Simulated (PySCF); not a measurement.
SMILES C#CC#CC(C)=O, C6H4O

Geometry:
```csv
atom,x (Å),y (Å),z (Å)
C1,-2.473,-2.856,0.052
C2,-1.714,-1.928,-0.074
C3,-0.862,-0.884,-0.213
C4,-0.094,0.050,-0.314
C5,0.804,1.155,-0.477
C6,1.502,1.541,0.804
O7,0.974,1.708,-1.537
H8,-3.134,-3.664,0.156
H9,2.071,0.692,1.181
H10,0.763,1.809,1.558
H11,2.168,2.381,0.624
```

Method: quadratic response CAM-B3LYP/aug-cc-pVDZ first hyperpolarisability, Taylor convention, gas phase in PySCF 2.14.0. Geometry: GFN2-xTB.

Give β for the processes computed.

In au, Taylor convention; the vector part is βᵢ = ⅓ Σⱼ (βᵢⱼⱼ + βⱼᵢⱼ + βⱼⱼᵢ); β∥ is 3/5 of the vector part along the dipole, the dipole points from − to +:
| process | λ (nm) | β vector norm | β∥ | β HRS | depolarisation ratio |
| --- | --- | --- | --- | --- | --- |
| static β(0;0,0) | ∞ | 205.4 | 42.6 | 102.3 | 3.19 |
| second harmonic β(−2ω;ω,ω) | 1550 | 245.2 | 56.5 | 119.8 | 3.31 |
| Pockels β(−ω;ω,0) | 1550 | 217.6 | 46.8 | – | – |
| second harmonic β(−2ω;ω,ω) | 1064 | 304.8 | 77.7 | 145.8 | 3.46 |
| Pockels β(−ω;ω,0) | 1064 | 232.5 | 52.1 | – | – |
| Pockels β(−ω;ω,0) | 694.3 | 277.8 | 68.1 | – | – |

Second harmonics within 0.3 eV of the first excitation or beyond it are left out.

Which lowest excitations, dipole and polarisabilities go with it?

S1 3.79 eV (f = 0.000); S2 4.08 eV (f = 0.000); S3 4.56 eV (f = 0.058); dipole 3.37 D; isotropic α 81.6 au static, 82.2 au at 1550 nm, 82.8 au at 1064 nm, 84.0 au at 775 nm, 84.7 au at 694.3 nm, 87.1 au at 532 nm.

Time and hardware: the PySCF run behind this (11 atoms in its input) took 40 s (wall time) on one thread of Arm Neoverse N1, with a peak memory of 0.69 GiB. The host was shared, so the time is rough.
